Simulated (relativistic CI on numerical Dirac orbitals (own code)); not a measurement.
Method of calculation: Dirac-Coulomb-Breit CI, KLI orbitals optimised for each configuration, a model potential for QED, unscaled Slater integrals (own radial code, finite nucleus).

Configuration list (outside the closed core [Ar]): 3d10 4s, 3d10 4p, 3d10 4d, 3d10 4f, 3d10 5s, 3d10 5p, 3d10 5d, 3d10 5f, 3d10 5g, 3d9 4p2, 3d9 4s2, 3d8 4s 4p2, 3d10 6s, 3d9 4p 4d, 3d10 6p, 3d9 4s 4p, 3d10 6d, 3d9 4p 4f, 3d8 4s 4d2, 3d10 6f, 3d9 4d2, 3d8 4s 4f2, 3d9 4d 4f, 3d10 7s, 3d9 4s 4d, 3d9 4f2, 3d9 4s 4f, 3d10 8s, 3d8 4s2 4p, 3d9 4s 5s, 3d8 4s2 4d, 3d9 4s 5p, 3d8 4s2 4f, 3d8 4s 4p 4d, 3d9 4s 5d, 3d9 4s 5f. Levels of other configurations are missing.

At this charge energies of transitions that change n are usually good to better than 1 %, and those within a shell (Δn = 0) to a few per cent.

Outline of the computed level scheme of No LXXIV. Lowest level of each configuration: 3d10 4s 2S_1/2 at 0.00 eV; 3d10 4p 2P°_1/2 at 179.71 eV; 3d10 4d 2D_3/2 at 998.46 eV; 3d10 4f 2F°_5/2 at 1365.35 eV; 3d10 5s 2S_1/2 at 2472.73 eV; 3d10 5p 2P°_1/2 at 2559.85 eV; 3d10 5d 2D_3/2 at 2952.50 eV; 3d10 5f 2F°_5/2 at 3122.34 eV; 3d10 5g 2G_7/2 at 3205.09 eV.

Some strong electric-dipole decays among the lowest 16 levels: 3d10 5g 2G_9/2 → 3d10 4f 2F°_7/2 (1.4e+14 s⁻¹); 3d10 5g 2G_7/2 → 3d10 4f 2F°_5/2 (1.3e+14 s⁻¹); 3d10 5f 2F°_7/2 → 3d10 4d 2D_5/2 (7.9e+13 s⁻¹); 3d10 5f 2F°_5/2 → 3d10 4d 2D_3/2 (7.3e+13 s⁻¹); 3d10 5s 2S_1/2 → 3d10 4p 2P°_3/2 (5.3e+13 s⁻¹); 3d10 5d 2D_5/2 → 3d10 4p 2P°_3/2 (4.0e+13 s⁻¹); 3d10 5p 2P°_1/2 → 3d10 4s 2S_1/2 (3.5e+13 s⁻¹); 3d10 5p 2P°_1/2 → 3d10 4d 2D_3/2 (2.8e+13 s⁻¹).

LS names give the leading component of a level, which can be under half, so a name can repeat, a term be missing and a line seem to break the LS rules.

The calculation behind this took 4.6 s of wall time on one thread (processor not recorded).
